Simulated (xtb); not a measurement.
xtb input (GFN1-xTB):

```bash
xtb mol.xyz --gfn 1 --sp --chrg 1 --uhf 1
```
mol.xyz:
```
2

Cs    -0.00000000    -0.00000000    -1.52813754
Br     0.00000000     0.00000000     2.40135899
```

End of the output:

```
         :::::::::::::::::::::::::::::::::::::::::::::::::::::
         ::                     SUMMARY                     ::
         :::::::::::::::::::::::::::::::::::::::::::::::::::::
         :: total energy              -3.738818624580 Eh    ::
         :: gradient norm              0.002550389388 Eh/a0 ::
         :: HOMO-LUMO gap              4.789059754116 eV    ::
         ::.................................................::
         :: SCC energy                -3.738580379260 Eh    ::
         :: -> electrostatic           0.087761007925 Eh    ::
         :: repulsion energy           0.000019890829 Eh    ::
         :: dispersion energy         -0.000258136149 Eh    ::
         :: halogen bond corr.         0.000000000000 Eh    ::
         :: add. restraining           0.000000000000 Eh    ::
         :: total charge               1.000000000002 e     ::
         :::::::::::::::::::::::::::::::::::::::::::::::::::::

           -------------------------------------------------
          |                Property Printout                |
           -------------------------------------------------

    * Orbital Energies and Occupations

         #    Occupation            Energy/Eh            Energy/eV
      -------------------------------------------------------------
         1        2.0000           -0.8866110             -24.1259
         2        1.8654           -0.6187212             -16.8363
         3        1.5673           -0.6172108             -16.7952
         4        1.5673           -0.6172108             -16.7952 (HOMO)
         5                         -0.4412161             -12.0061 (LUMO)
         6                         -0.3116673              -8.4809
         7                         -0.3116673              -8.4809
         8                         -0.2710404              -7.3754
         9                         -0.2706286              -7.3642
        10                         -0.2706286              -7.3642
        11                         -0.2647655              -7.2046
        12                         -0.2647655              -7.2046
        13                         -0.2426240              -6.6021
      -------------------------------------------------------------
                  HL-Gap            0.1759947 Eh            4.7891 eV
             Fermi-level           -0.5730835 Eh          -15.5944 eV

  Mulliken/CM5 charges         n(s)   n(p)   n(d)
     1Cs    0.92075  0.93553   0.011  0.068  0.000
     2Br    0.07925  0.06447   1.975  4.945 -0.000

Wiberg/Mayer (AO) data.
largest (>0.10) Wiberg bond orders for each atom

 ---------------------------------------------------------------------------
     #   Z sym  total        # sym  WBO       # sym  WBO       # sym  WBO
 ---------------------------------------------------------------------------
     1  55 Cs   0.144 --     2 Br   0.144
     2  35 Br   0.144 --     1 Cs   0.144
Note: The following floating-point exceptions are signalling: IEEE_DENORMAL
normal termination of xtb
 ---------------------------------------------------------------------------

 dipole moment from electron density (au)
     X       Y       Z
   0.0000  -0.0000  -2.6376  total (Debye):    6.704

           -------------------------------------------------
          | TOTAL ENERGY               -3.738818624580 Eh   |
          | GRADIENT NORM               0.002550389388 Eh/α |
          | HOMO-LUMO GAP               4.789059754116 eV   |
           -------------------------------------------------

------------------------------------------------------------------------
------------------------------------------------------------------------
 total:
 SCF:
```
